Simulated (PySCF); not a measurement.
Molecule: `CCCC[N+](=O)[O-]`, C₄H₉NO₂.

Molfile (atoms numbered from 1):
```
C4H9NO2
     RDKit          3D

 16 15  0  0  0  0  0  0  0  0999 V2000
   -1.6948    0.4380    0.6129 C   0  0  0  0  0  0  0  0  0  0  0  0
   -0.8311   -0.7914    0.3736 C   0  0  0  0  0  0  0  0  0  0  0  0
    0.1009   -0.6884   -0.8309 C   0  0  0  0  0  0  0  0  0  0  0  0
    1.0552    0.4953   -0.7992 C   0  0  0  0  0  0  0  0  0  0  0  0
    1.9074    0.4244    0.4257 N   0  0  0  0  0  0  0  0  0  0  0  0
    1.6706    1.2077    1.3171 O   0  0  0  0  0  0  0  0  0  0  0  0
    2.7515   -0.4406    0.4522 O   0  0  0  0  0  0  0  0  0  0  0  0
   -2.2525    0.7227   -0.2946 H   0  0  0  0  0  0  0  0  0  0  0  0
   -1.0887    1.3011    0.9274 H   0  0  0  0  0  0  0  0  0  0  0  0
   -2.4310    0.2534    1.4090 H   0  0  0  0  0  0  0  0  0  0  0  0
   -0.2346   -1.0039    1.2779 H   0  0  0  0  0  0  0  0  0  0  0  0
   -1.4702   -1.6777    0.2289 H   0  0  0  0  0  0  0  0  0  0  0  0
    0.6986   -1.6087   -0.9244 H   0  0  0  0  0  0  0  0  0  0  0  0
   -0.4876   -0.5978   -1.7596 H   0  0  0  0  0  0  0  0  0  0  0  0
    0.5385    1.4609   -0.7582 H   0  0  0  0  0  0  0  0  0  0  0  0
    1.7462    0.4700   -1.6518 H   0  0  0  0  0  0  0  0  0  0  0  0
  1  2  1  0
  2  3  1  0
  3  4  1  0
  4  5  1  0
  5  6  2  0
  5  7  1  0
  1  8  1  0
  1  9  1  0
  1 10  1  0
  2 11  1  0
  2 12  1  0
  3 13  1  0
  3 14  1  0
  4 15  1  0
  4 16  1  0
M  CHG  2   5   1   7  -1
M  END
```

Geometry PBE0-D3(BJ)/def2-SVP throughout; GIAO in PySCF, gas phase, one conformer, non-relativistic; equivalent atoms averaged; functional PBE0.

A run gave: C4 70.7, C3 28.8, C1 10.8, N5 391.5, O6/O7 631.4, H15/H16 3.92, H13/H14 1.66, H11/H12 1.18, H8/H9/H10 0.92 ppm (shifts δ (against TMS, NH3, H2O at the same level)).

**Question.** Which basis set was used in that run?
A. def2-SVP
B. def2-TZVP
C. aug-cc-pVDZ
D. pcSseg-0
E. cc-pVDZ

**Answer.** A. C3 tells them apart best: def2-SVP gives 28.8, pcSseg-0 gives 31.8, aug-cc-pVDZ gives 31.7, cc-pVDZ gives 31.6, def2-TZVP gives 32.4 ppm.

Wall-clock times with 16 atoms in the input: PBE0/pcSseg-0 NMR shielding, 11 s; PBE0/def2-SVP NMR shielding, 22 s; PBE0/cc-pVDZ NMR shielding, 24 s; PBE0/aug-cc-pVDZ NMR shielding, 53 s; PBE0/def2-TZVP NMR shielding, 64 s. They ran on one thread of Arm Neoverse N1. Each time covers all that its run computed. The hosts were shared with other jobs, which can slow a run.
